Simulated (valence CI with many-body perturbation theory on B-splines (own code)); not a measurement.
**A CI+MBPT run for Th58+**

Calculated by configuration interaction combined with many-body perturbation theory (CI+MBPT): four valence electrons over a frozen Dirac-Fock core [Ar] 3d10, radial functions for each j: 3 s, 3 p, 2 d, 1 f, with the one-electron correlation potential Σ1 (screened to all orders), the two-electron term Σ2, the three-electron term Σ3, Breit, model QED; selected single and double excitations, second order for the rest, scaled by the run's own slope (own B-spline code, finite nucleus).

Command, and the settings that its task file holds:

```sh
python run_cv.py task.json out
```

```
atom Th  Z=90  mass_number=232  rms_radius_fm=5.7848
core [Ar] 3d10
valence 4s2 4p2
avg = 1
basis = S
breit = 1
cap = 10000
capref = 1200
cscale = 1
de = 0.0
dress = 0
eps = 2e-08
extrap = 1
h = 0.27
hh = 1
l2 = 3
lcore = 6
maxit = 60
n2 = 5
natural = 1
nlev = 21
nno = [0, 0, 0, 0, 0]
nroot = 26
nsp = [3, 3, 2, 1, 0]
pt2 = 1
qed = 1
rpa = 1
s1 = 1
s2 = 1
s3 = 1
screen = 1
tol = 2e-05
whole = 1
```

It took 15 s on 1 thread of Arm Neoverse V1, with other jobs on the host.

Log. The first blocks belong to the next ion, which gives the ionisation energy. Fields: 2J, parity (1 odd), roots, reference size, generating configurations, candidates as configurations/state functions, variational space P, stored matrix elements, Davidson steps; e2 is the range of second-order energies in hartree. The first line gives the box (bohr), its intervals, the orbitals and the steps of their self-consistent field. Window is the range of levels sought, series limit the energy at which the first omitted orbital would enter, core excitation an estimate of the first excitation out of the core, left out the lowest levels not solved, and shifts from estimates the range by which levels moved from their first estimate, all in cm⁻¹.

```
rmax 1.9 intervals 55 orbitals 15 references ['4s2 4p2', '4s 4p3', '4s2 4p 4d', '4s2 4p 4f', '4s 4p2 4d'] scf 3 t 1.1
2J=1 par=1 roots 2 ref 23 generators 3 cand 134/186 P 110/156 nnz 0 it 0
2J=1 par=1 roots 2 ref 23 generators 9 cand 93/121 P 139/192 nnz 0 it 0
   second order: generators 11 cand 64/85 e2 -0.00000 -0.00000
reference levels 428, estimated 95, window 6234386 1/cm; series limit 15720227, core excitation 21172438
2J=0 par=0 roots 3 ref 22 generators 9 cand 117/163 P 353/534 nnz 0 it 0
2J=0 par=0 roots 3 ref 22 generators 13 cand 139/216 P 377/575 nnz 0 it 0
   second order: generators 22 cand 325/531 e2 -0.00001 -0.00000
2J=2 par=0 roots 3 ref 35 generators 5 cand 86/260 P 399/1354 nnz 0 it 2
2J=2 par=0 roots 3 ref 35 generators 12 cand 249/1014 P 423/1419 nnz 0 it 4
   second order: generators 21 cand 331/1276 e2 -0.00000 -0.00000
2J=4 par=0 roots 6 ref 55 generators 10 cand 101/466 P 549/2111 nnz 0 it 3
2J=4 par=0 roots 6 ref 55 generators 28 cand 241/1356 P 575/2230 nnz 0 it 4
   second order: generators 42 cand 290/1753 e2 -0.00000 -0.00000
2J=4 par=1 roots 7 ref 57 generators 15 cand 213/1243 P 455/1646 nnz 0 it 3
2J=4 par=1 roots 7 ref 57 generators 27 cand 348/2032 P 506/1909 nnz 0 it 4
   second order: generators 37 cand 322/1912 e2 -0.00000 -0.00000
2J=2 par=1 roots 6 ref 44 generators 14 cand 321/1313 P 398/1148 nnz 0 it 0
2J=2 par=1 roots 6 ref 44 generators 24 cand 385/1598 P 483/1439 nnz 0 it 4
   second order: generators 32 cand 345/1462 e2 -0.00000 -0.00000
2J=6 par=1 roots 4 ref 53 generators 10 cand 202/1275 P 446/1627 nnz 0 it 4
2J=6 par=1 roots 4 ref 53 generators 25 cand 325/2124 P 501/1925 nnz 0 it 4
   second order: generators 33 cand 295/1975 e2 -0.00000 -0.00000
2J=6 par=0 roots 4 ref 40 generators 9 cand 208/1156 P 460/1969 nnz 0 it 3
2J=6 par=0 roots 4 ref 40 generators 21 cand 264/1607 P 484/2085 nnz 0 it 4
   second order: generators 33 cand 285/1789 e2 -0.00000 -0.00000
2J=0 par=1 roots 3 ref 16 generators 8 cand 290/460 P 302/436 nnz 0 it 0
2J=0 par=1 roots 3 ref 16 generators 17 cand 291/487 P 397/587 nnz 0 it 0
   second order: generators 25 cand 315/505 e2 -0.00000 -0.00000
2J=8 par=0 roots 2 ref 31 generators 5 cand 127/634 P 405/1497 nnz 0 it 3
2J=8 par=0 roots 2 ref 31 generators 14 cand 274/1564 P 437/1642 nnz 0 it 5
   second order: generators 26 cand 277/1636 e2 -0.00000 -0.00000
2J=8 par=1 roots 1 ref 37 generators 3 cand 137/646 P 252/926 nnz 0 it 0
2J=8 par=1 roots 1 ref 37 generators 8 cand 303/1439 P 275/1033 nnz 0 it 0
   second order: generators 14 cand 353/1727 e2 -0.00000 -0.00000
left out: unestimated 9034698, estimated 7108841, shifts from estimates -2 to 0
operators 1.3
```

The Davidson iterations converged. The settings are bad on purpose, so the numbers may not be properties of the ion.

The last digits are not significant, and no measured levels were compared; by estimate large intervals hold to a few tenths of a per cent, small ones and those within an open d or f shell to about a per cent.

```
Valence energy                            : -607.0787 hartree
Ionisation energy                         : 3944.3 eV (NIST: 3943 ± 6 eV (theoretical))
Reference configurations for the orbitals : 4s2 4p2, 4s 4p3, 4s2 4p 4d, 4s2 4p 4f, 4s 4p2 4d
Radial orbitals                           : 15
Box radius                                : 1.942 bohr
Largest variational space                 : 2230
Lowest levels                             : (4s^2 4p1/2^2) J=0 0.00, (4s^2 4p1/2 4p3/2) J=1 2180.4, (4s^2 4p1/2 4p3/2) J=2 2226.2, (4s 4p1/2^2 4p3/2) J=2 3314.6, (4s 4p1/2^2 4p3/2) J=1 3470.1, (4s^2 4p1/2 4d3/2) J=2 3879.6, (4s^2 4p1/2 4d3/2) J=1 4085.3, (4s^2 4p3/2^2) J=2 4441.9, (4s^2 4p1/2 4d5/2) J=2 4442.6, (4s^2 4p1/2 4d5/2) J=3 4453.6, (4s^2 4p3/2^2) J=0 4540.7, (4s 4p1/2^2 4d3/2) J=1 5026.8, (4s 4p1/2^2 4d3/2) J=2 5069.4, (4s 4p1/2 4p3/2^2) J=2 [a] 5449.2 × 10³ cm⁻¹
```

Levels are named by their leading jj configuration (3d3/2^4 stands for four electrons in 3d with j = 3/2), which in mixed levels can hold well under half, so a name can repeat and another be missing. Letters in brackets count levels of one name in rising energy.
